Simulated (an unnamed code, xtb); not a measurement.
PBE against PBE0 for H6O2Si3 (SMILES O1[SiH2]O[SiH2][SiH2]1), multiplicity 1. Each level is taken at its own relaxed geometries (xtb for GFN2-xTB; the unnamed code for the rest; where no basis is named, def2-TZVP; DFT functionals carry a dispersion term only where D3 is named).

The structure compared is the lowest at PBE0 among those that both levels reach and that pass the checks made (modes over 15 cm⁻¹, clear bonding, no singlet with degenerate open orbitals and, where defined, T1 under 0.022 for singlets or 0.03 for open shells and <S²> within 0.1 of the pure value). Its geometry at PBE0:

```xyz
11

O      0.6871    -1.2013    -0.5376
Si     1.6787     0.0000     0.0000
O      0.6872     1.2013     0.5376
Si    -0.9725     1.0779     0.4827
Si    -0.9725    -1.0778    -0.4827
H      2.5165     0.4986    -1.1143
H      2.5165    -0.4987     1.1143
H     -1.5349     1.1915     1.8541
H     -1.5355     2.1761    -0.3462
H     -1.5356    -2.1760     0.3461
H     -1.5349    -1.1914    -1.8542
```
Charge 0, spin multiplicity 1.

```
quantity                               GFN2-xTB    PBE   PBE0  PBE − PBE0
-------------------------------------  --------  -----  -----  ----------
mean O–Si bond (Å)                        1.640  1.675  1.657      +0.018
mean Si–H bond (Å)                        1.460  1.495  1.485      +0.010
mean Si–Si bond (Å)                       2.318  2.372  2.362      +0.010
highest mode (cm⁻¹)                        2381   2185   2254         -68
harmonic zero-point energy (kcal/mol)     36.80  37.76  39.17       -1.41
```

The ab initio and DFT runs are restricted. Only some starts were tried; other isomers or loose complexes may lie lower. Modes are matched by rank, not by symmetry. 

PBE0 is itself an approximate functional, so these are differences between two approximations. Differences are taken before rounding.
Bonds are judged by distance (1.2 times the sum of covalent radii, 1.32 for bridging hydrogen, 1.5 where pieces are held stiffly; atoms across a flat four-ring of two O, N, S or halogen bridges, and doubly bridged s-block atoms, are not joined).
